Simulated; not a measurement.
Born–Oppenheimer molecular dynamics of F2GeH2 (5 atoms, charge 0, multiplicity 1). It starts at the highest image of a converged band. Of that band: Neighbouring images differ by up to 1.2 eV, so the band resolves the path poorly. A vibrational analysis at the climbing image gives one clearly imaginary mode, 1191i cm⁻¹: a first-order saddle point.

The calculation used an electronic-structure code, RKS r2SCAN-D4/def2-SVP.

```yaml
ensemble: NVE (velocity Verlet)
time_step: 0.5 fs
steps_asked: 200
starting_velocities_drawn_for: 300 K
seed: 11187
```

First frame:

```xyz
5
Properties=species:S:1:pos:R:3
Ge -0.254 0.087 0.350
H 0.983 -0.068 1.405
F 1.750 -0.005 0.374
H -0.561 1.216 -0.673
F -0.664 -1.336 -0.568
```

What does the run give?

The run went to its last step.

```json
{"steps done": "200", "time covered": "100 fs", "mean temperature over the second half": "3030 K", "spread of the potential energy over the second half": "74.7 meV per atom", "mean potential energy of the second half above the start": "-211.8 meV per atom"}
```

The conserved energy stayed within 0.42 meV per atom of its start (net change 0.11 meV per atom), so the integration is sound. The kinetic energy rose, since the run started high on the potential surface and went downhill. A run of 0.1 ps of so small a system gives no equilibrium averages. The orbitals stay closed-shell, which can raise the energy where a bond breaks towards radicals; this wasn't checked here.

What happens to the structure?

Between its relaxed ends the band would form H2–F3 and break Ge1–H2, Ge1–F3. These pairs go: H2–F3 1.29 → 2.84 Å, Ge1–H2 1.63 → 1.43 Å, Ge1–F3 2.01 → 1.89 Å. In the last frame they stand as before the step (other bonds may differ from the relaxed reactants and products). It ends as one piece, F2GeH2. Pairs count as bonded within 1.25 times the sum of covalent radii (0.12 Å more for H–H). This is one draw of velocities; another would differ in detail.

How do temperature and energy run in time?


```csv
time (fs),T (K),potential energy less start (eV),conserved less start (meV/atom)
0,300,0.000,0.00
8,739,-0.170,0.10
16,5139,-1.878,-0.40
24,4241,-1.529,-0.15
32,1376,-0.417,0.09
40,3253,-1.146,-0.13
48,5018,-1.831,-0.27
56,2519,-0.861,0.01
64,2007,-0.662,-0.06
72,2715,-0.937,-0.08
80,4448,-1.610,-0.31
88,4020,-1.444,-0.27
96,2354,-0.798,-0.31
```

Run time: 9.6 min on 1 thread of Intel(R) Xeon(R) Platinum 8488C (Sapphire Rapids), with other jobs on the host, peak memory 0.14 GiB.
